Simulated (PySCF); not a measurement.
The aim was a calculation of C3H8N (SMILES [CH2]NCC), doublet, at a GFN2-xTB geometry with MP2/STO-3G run with PySCF.

PySCF was given this input:
```python
from pyscf import gto, scf, mp

mol = gto.Mole()
mol.atom = '''
C     1.83837788    0.50768624    0.14523692
N     0.47015236    0.43049383    0.36749993
C    -0.35118331   -0.32436927   -0.54864423
C    -1.73716938   -0.54538228    0.04424207
H     2.31059317   -0.39053467   -0.20746643
H     2.38702468    1.14489471    0.81266347
H     0.05420302    1.31043497    0.64595892
H    -0.39333375   -0.09791318   -0.98829521
H     0.14296480   -1.28515797   -0.71687676
H    -1.65803034   -1.04878092    1.00444777
H    -2.33823590   -1.15637235   -0.62364002
H    -2.24488629    0.40558487    0.19305125
'''
mol.basis = 'sto-3g'
mol.charge = 0
mol.spin = 1
mol.verbose = 4
mol.build()

mf = scf.UHF(mol)
mf.kernel()

pt = mp.MP2(mf)
pt.kernel()
print('E(MP2) = %.10f' % pt.e_tot)
mf.analyze()
```

Output, abridged:

```
PySCF version 2.14.0

[INPUT] verbose = 4
[INPUT] num. atoms = 12
[INPUT] num. electrons = 33
[INPUT] charge = 0
[INPUT] spin (= nelec alpha-beta = 2S) = 1
[INPUT] symmetry False subgroup None
[INPUT] Mole.unit = angstrom
[INPUT] Symbol           X                Y                Z      unit          X                Y                Z       unit  Magmom
[...]
nuclear repulsion = 130.889940631054
number of shells = 20
number of NR pGTOs = 84
number of NR cGTOs = 28
basis = sto-3g
ecp = {}

******** <class 'pyscf.scf.uhf.UHF'> ********
method = UHF
initial guess = minao
damping factor = 0
level_shift factor = 0
DIIS = <class 'pyscf.scf.diis.CDIIS'>
diis_start_cycle = 1
diis_space = 8
diis_damp = 0
SCF conv_tol = 1e-09
SCF conv_tol_grad = None
SCF max_cycles = 50
direct_scf = True
direct_scf_tol = 1e-13
number electrons alpha = 17  beta = 16
Set gradient conv threshold to 3.16228e-05
init E= -171.191465580815

cycle= 1 E= -169.443780125041  delta_E= 1.75  |g|= 0.174  |ddm|= 2.98
cycle= 2 E= -169.472632705064  delta_E= -0.0289  |g|= 0.0537  |ddm|= 0.31
cycle= 3 E= -169.477052634654  delta_E= -0.00442  |g|= 0.0231  |ddm|= 0.123
cycle= 4 E= -169.478217471199  delta_E= -0.00116  |g|= 0.0115  |ddm|= 0.0639
cycle= 5 E= -169.478585136374  delta_E= -0.000368  |g|= 0.00244  |ddm|= 0.052
cycle= 6 E= -169.478596056154  delta_E= -1.09e-05  |g|= 0.00102  |ddm|= 0.00817
cycle= 7 E= -169.478597935222  delta_E= -1.88e-06  |g|= 0.000342  |ddm|= 0.00322
cycle= 8 E= -169.478598163179  delta_E= -2.28e-07  |g|= 0.000118  |ddm|= 0.00129
cycle= 9 E= -169.478598188749  delta_E= -2.56e-08  |g|= 4.78e-05  |ddm|= 0.000432
cycle= 10 E= -169.478598193273  delta_E= -4.52e-09  |g|= 1.88e-05  |ddm|= 0.000173
cycle= 11 E= -169.47859819402  delta_E= -7.47e-10  |g|= 6.29e-06  |ddm|= 7.74e-05
Extra cycle  E= -169.478598194072  delta_E= -5.22e-11  |g|= 3.97e-06  |ddm|= 1.2e-05
converged SCF energy = -169.478598194072  <S^2> = 0.75788323  2S+1 = 2.0078678

******** <class 'pyscf.mp.ump2.UMP2'> ********
nocc = (np.int64(17), np.int64(16)), nmo = (28, 28)
E(UMP2) = -169.651792371009  E_corr = -0.173194176937254
E(SCS-UMP2) = -169.669742065681  E_corr = -0.191143871608697
E_corr(same-spin) = -0.0192567008261627
E_corr(oppo-spin) = -0.153937476111091
E(MP2) = -169.6517923710
**** SCF Summaries ****
Total Energy =                        -169.478598194072219
Nuclear Repulsion Energy =             130.889940631054060
One-electron Energy =                 -486.930688495363370
[...]
 ** Mulliken Spin Density (per AO)  **
spin_pop of  0 C 1s       -0.00003
spin_pop of  0 C 2s        0.10333
spin_pop of  0 C 2px       0.03241
spin_pop of  0 C 2py       0.27969
spin_pop of  0 C 2pz       0.58479
spin_pop of  1 N 1s       -0.00000
spin_pop of  1 N 2s        0.00667
spin_pop of  1 N 2px      -0.01707
spin_pop of  1 N 2py       0.03775
spin_pop of  1 N 2pz       0.07515
spin_pop of  2 C 1s        0.00000
spin_pop of  2 C 2s       -0.00054
spin_pop of  2 C 2px      -0.00071
spin_pop of  2 C 2py      -0.00148
spin_pop of  2 C 2pz      -0.00033
spin_pop of  3 C 1s       -0.00000
spin_pop of  3 C 2s       -0.00000
spin_pop of  3 C 2px       0.00016
spin_pop of  3 C 2py       0.00010
spin_pop of  3 C 2pz       0.00006
spin_pop of  4 H 1s       -0.04916
spin_pop of  5 H 1s       -0.04955
spin_pop of  6 H 1s       -0.00300
spin_pop of  7 H 1s        0.00086
spin_pop of  8 H 1s        0.00162
spin_pop of  9 H 1s       -0.00003
spin_pop of  10 H 1s       -0.00060
spin_pop of  11 H 1s       -0.00007
 ** Mulliken Spin Density (per atom)  **
spin density of  0 C =      1.00019
spin density of  1 N =      0.10249
spin density of  2 C =     -0.00307
spin density of  3 C =      0.00032
spin density of  4 H =     -0.04916
spin density of  5 H =     -0.04955
spin density of  6 H =     -0.00300
spin density of  7 H =      0.00086
spin density of  8 H =      0.00162
spin density of  9 H =     -0.00003
spin density of  10 H =     -0.00060
spin density of  11 H =     -0.00007
 ** Mulliken pop alpha/beta on meta-lowdin orthogonal AOs **
 ** Mulliken pop       alpha | beta **
[...]
In total            17.00000 | 16.00000
 ** Mulliken atomic charges   ( Nelec_alpha | Nelec_beta ) **
charge of  0C =     -0.05130  (     3.52575      2.52556 )
charge of  1N =     -0.16334  (     3.63291      3.53043 )
charge of  2C =     -0.19788  (     3.09740      3.10047 )
charge of  3C =     -0.05185  (     3.02608      3.02576 )
charge of  4H =      0.02642  (     0.46221      0.51137 )
charge of  5H =      0.02796  (     0.46125      0.51079 )
charge of  6H =      0.12153  (     0.43774      0.44074 )
charge of  7H =      0.06271  (     0.46907      0.46821 )
charge of  8H =      0.10202  (     0.44980      0.44818 )
charge of  9H =      0.04403  (     0.47797      0.47800 )
charge of  10H =      0.04174  (     0.47883      0.47943 )
charge of  11H =      0.03796  (     0.48098      0.48106 )
Dipole moment(X, Y, Z, Debye): -0.60706,  0.05033,  0.13329
```

**Question.** What went wrong, and how is it mended?

**Answer.** Atom 8 (H) was placed far too close to atom 3 (C), counting the input from 1; they are 7 H and 2 C in the Mulliken tables, which count from 0. The run ends without an error, but with the wrong result: -169.65179 Eh against -170.74002 Eh for the correct input (682.9 kcal/mol). Signs: nuclear repulsion 130.89 Eh in place of 126.24 Eh; MP2 correlation energy -0.1732 Eh in place of -0.1858 Eh. Mend: move it back to a bonding distance.
```diff
 mol.atom = '''
-C     1.83837788    0.50768624    0.14523692
-N     0.47015236    0.43049383    0.36749993
-C    -0.35118331   -0.32436927   -0.54864423
-C    -1.73716938   -0.54538228    0.04424207
-H     2.31059317   -0.39053467   -0.20746643
-H     2.38702468    1.14489471    0.81266347
-H     0.05420302    1.31043497    0.64595892
-H    -0.39333375   -0.09791318   -0.98829521
-H     0.14296480   -1.28515797   -0.71687676
-H    -1.65803034   -1.04878092    1.00444777
-H    -2.33823590   -1.15637235   -0.62364002
-H    -2.24488629    0.40558487    0.19305125
+    C     1.838378    0.507686    0.145237
+    N     0.470152    0.430494    0.367500
+    C    -0.351183   -0.324369   -0.548644
+    C    -1.737169   -0.545382    0.044242
+    H     2.310593   -0.390535   -0.207466
+    H     2.387025    1.144895    0.812663
+    H     0.054203    1.310435    0.645959
+    H    -0.444851    0.178866   -1.525646
+    H     0.142965   -1.285158   -0.716877
+    H    -1.658030   -1.048781    1.004448
+    H    -2.338236   -1.156372   -0.623640
+    H    -2.244886    0.405585    0.193051
 '''
```
